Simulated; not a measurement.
The numbers below are computed, except where a source is named.
Species: Am LVII. Configuration: [Kr] 4d3.

Level of theory: non-relativistic Kohn-Sham, LDA (Slater exchange, Perdew-Wang correlation), spin-unpolarised, spherical densities, point nucleus; relativity is left out, which matters for an element this heavy (a radial shooting solver on a logarithmic mesh with Libxc functionals).

Energy parts (eV):
total: -687763.22
kinetic: 687657.19
electron-nucleus: -1497638.92
Hartree: 130950.45
exchange-correlation: -8731.94

Orbitals (lengths in bohr, moments of r in powers of bohr; r(90%) holds 90 % of the orbital's charge):
orbital  occ.  eigenvalue (eV)  r(90%)      <r^2>
1s          2        -110379.5  0.0283  0.0003386
2s          2        -21783.67   0.102   0.005174
2p          6        -21205.05  0.0902   0.003794
3s          2        -7683.819   0.236    0.03005
3p          6        -7409.406   0.228    0.02727
3d         10        -6905.068   0.203    0.02046
4s          2        -3733.279   0.444     0.1118
4p          6        -3607.009   0.441     0.1089
4d          3        -3382.690   0.430     0.1003
5s          0        -2202.568   0.725     0.3078
5p          0        -2139.326   0.728     0.3078

The highest occupied level is 4d at -3382.7 eV. Summed over all electrons, <r^2> = 1.640 bohr^2, which gives a Langevin (diamagnetic) susceptibility term of -1.3 x 10^-6 cm^3/mol. The density falls to 0.001 e/bohr^3 at r = 0.83 bohr. The electron density at the nucleus is 6.194e+05 e/bohr^3. Virial ratio -V/T = 2.00015.

Run time: the run behind this took 0.07 s on one thread (processor not recorded).
